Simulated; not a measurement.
Total energies of CdMe(OMe) (C₂H₆CdO) from the program at PBE0-D4/def2-TZVP, gas phase (1 Eh = 27.2114 eV = 2625.5 kJ/mol). The reference geometry is relaxed at PBE0-D4/def2-SVP.

| state | geometry | energy (Eh) |
| --- | --- | --- |
| charge 0 singlet | reference | -322.66897 |
| charge 1 doublet | reference | -322.34290 |
| free Cd atom (singlet) | – | -167.77479 |
| free C atom (triplet) | – | -37.80537 |
| free H atom (doublet) | – | -0.50104 |
| free O atom (triplet) | – | -75.01860 |

In the def2 sets Cd takes a core potential; there is no spin–orbit coupling.

Question: Work out the vertical ionisation energy to the doublet.

Answer: E(charge 1 doublet) − E(charge 0 singlet) = -322.34290 − (-322.66897) = 0.32607 Eh = 8.87 eV. For comparison, −ε of the highest occupied level is 6.75 eV at this level, 2.12 eV less.

Question: What is the binding energy per atom against free atoms?

Answer: Atoms: 1 × (-167.77479) + 2 × (-37.80537) + 6 × (-0.50104) + 1 × (-75.01860) = -321.41037 Eh. Binding: -321.41037 − (-322.66897) = 1.25860 Eh = 34.25 eV, or 3.42 eV for each of 10 atoms (no zero-point energy, no counterpoise term).

Cost: of two timed runs behind this (PBE0-D4/def2-TZVP single point; inputs of 10 atoms), the shorter took 4.5 s of wall time and the longer 13 s, on 4 threads of Intel Xeon at 2.5 GHz. Launch command: `dft run in.yaml --threads 4 --pin off --events-out ev --progress --plain --max-ram 3916MiB`. The hosts were shared, so the times are rough. The program was a development build.
